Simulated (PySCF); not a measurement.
# Calculated NMR data

PySCF calculation with σ from GIAO-PBE0/pcSseg-1 and structure optimised with GFN2-xTB; one computed conformer, non-relativistic Hamiltonian, isolated molecule, fast rotation and ring inversion assumed for equivalent nuclei.

References, each an isolated molecule treated in the same way: TMS for 1H and 13C. Where no couplings were computed, multiplicities follow the n + 1 count of equivalent neighbours, and m marks all less simple cases (inequivalent or close neighbours, rings, F or P nearby). Shifts are as computed. Against solution values, carbons near 30 ppm lie about +3 ppm off and those near 130 ppm about +5 ppm; carbons on Cl a further +6 ppm. Of 1211 compounds with measured shifts, 218 miss one by over three times the rms of a fit or turn the order of signals round; such compounds aren't used in these exercises. Carbons bonded to Cl come out too deshielded.

Compound 1 (C$_{9}$H$_{6}$). 1H NMR (400 MHz, computed): δ 6.23 (d, 1H), 5.94 (d, 1H), 2.36 (s, 3H), 2.19 (s, 1H). 13C{1H} NMR (computed): δ 134.9 (CH), 123.7 (CH), 112.3 (C), 94.5 (C), 85.1 (C), 84.3 (CH), 76.7 (C), 73.9 (C), 6.6 (CH3). Structure: `C(#C)C#C/C=C\C#CC`.

Compound 2 (C$_{6}$H$_{9}$ClO$_{2}$). 1H NMR (400 MHz, computed): δ 6.25 (br s, 1H), 5.49 (br s, 1H), 4.05 (s, 2H), 2.49 (q, 2H), 1.20 (t, 3H). 13C{1H} NMR (computed): δ 178.4 (C), 159.7 (C), 112.8 (CH2), 53.2 (CH2), 32.1 (CH2), 10.5 (CH3). Structure: SMILES C=C(CCl)OC(=O)CC.

Run times: of two timed runs behind this (PBE0/pcSseg-1 NMR shielding; inputs of 15 to 18 atoms), the shorter took 24 s of wall time and the longer 31 s, on one thread (processor not recorded).
